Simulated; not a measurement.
Po73+, configuration [Ne] 3s1.

All-electron calculation, scalar-relativistic Kohn-Sham, PBEsol, spin-polarised, spherical densities, finite nucleus; open shells are filled with parallel spins first (spin-orbit coupling, left out, can overturn this in heavy ions); Fermi nuclear charge, rms radius 5.5628 fm. Program: a radial shooting solver on a logarithmic mesh with Libxc functionals.

Energy parts (eV):
part                      energy
total                 -409190.14
kinetic                485678.53
electron-nucleus      -918294.98
Hartree                 27799.72
exchange-correlation    -4373.40

Orbitals (lengths in bohr, moments of r in powers of bohr; r(90%) holds 90 % of the orbital's charge):
orbital,occ.,eigenvalue (eV),r(90%)
1s up,1,-100149.4,0.0285
1s down,1,-100143.7,0.0285
2s up,1,-23411.01,0.100
2s down,1,-23404.97,0.100
2p up,3,-20992.99,0.0954
2p down,3,-20987.43,0.0954
3s up,1,-9674.111,0.225
3s down,0,-9642.457,0.225

The highest occupied level is 3s up at -9674.1 eV. Spin moment in Bohr magnetons: 1. Summed over all electrons, <r^2> = 0.06308 bohr^2, which gives a Langevin (diamagnetic) susceptibility term of -0.05 x 10^-6 cm^3/mol.

Run time: the calculation behind this took 0.1 s of wall time on one thread (processor not recorded).
